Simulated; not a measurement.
`CO[SiH](N)S` + H–F → `CO[SiH](F)S` + NH₃  (ligand exchange at the Si–N bond)

Calculated with an electronic-structure code (gas phase, PBE0-D4/def2-TZVP geometries, no zero-point term in ΔE). CCSD(T)/CBS is the MP2 limit (def2-TZVPP, def2-QZVPP) plus CCSD(T) − MP2 in def2-TZVPP, frozen cores. This one scheme is used for every species. Functionals use def2-TZVPP. B3LYP here is the variant with VWN-RPA as its local correlation; programs differ in this. HSE06 is defined as in plane-wave codes. Each species was taken in one conformer, which may not be the lowest.

Problem. Is it downhill or uphill in electronic energy at CCSD(T)/CBS, and by how much? (Best estimate.)

Solution. The calculation gave: Downhill: ΔE = -80.8 kJ/mol.

Problem. What do these levels give: LDA (SPW92), r2SCAN-D4, PBE0-D4, B3LYP-D4, HSE06-D4, PBE-QIDH, r2SCAN, RPA@PBE/def2-TZVPP, HF/def2-SVP, CCSD(T)/def2-TZVPP, HF/def2-QZVPP, MP2/CBS(def2)? (Best estimate.)

Solution. The calculation gave: LDA (SPW92) -74.5, r2SCAN-D4 -86.6, PBE0-D4 -77.6, B3LYP-D4 -84.3, HSE06-D4 -77.4, PBE-QIDH -79.9, r2SCAN -87.9, RPA@PBE/def2-TZVPP -84.7, HF/def2-SVP -89.3, CCSD(T)/def2-TZVPP -82.2, HF/def2-QZVPP -98.3, MP2/CBS(def2) -77.3 kJ/mol.

Largest T1 diagnostic among the species: 0.012.

The D4 term adds +7.9 kJ/mol with B3LYP and +4.3 kJ/mol with PBE0; it sums over pairs of atoms, weighted by their polarisabilities, and B3LYP, whose exchange is more repulsive, gets the larger term. At CCSD(T), def2-SVP lies −3.6 kJ/mol from the extrapolated value and def2-TZVPP −1.4 kJ/mol. Leaving LDA and LC-ωPBE aside and taking each functional with its dispersion term where it has one, the values, not all of them listed here, spread over 17.0 kJ/mol, from B97M-V to revPBE-D4. LDA lies +8.9 kJ/mol from PBE without D4.

Wall-clock times of runs on species here (2 to 12 atoms): revPBE-D4/def2-TZVPP single point (4 runs), 0.15 to 2.4 s each on 2 to 4 threads; CCSD(T)/def2-SVP single point (4 runs), 0.15 to 4.1 s each on 2 to 4 threads; CCSD(T)/def2-QZVPP single point (2 runs), 0.75 to 10 s each on 2 threads; PBE0-D4/def2-TZVP vibrational analysis (4 runs), 1.2 s to 2.4 min each on 2 to 4 threads. They ran on various AMD EPYC and Intel Xeon processors (where recorded). Some hosts were shared, so the times are rough. The program was a development build.
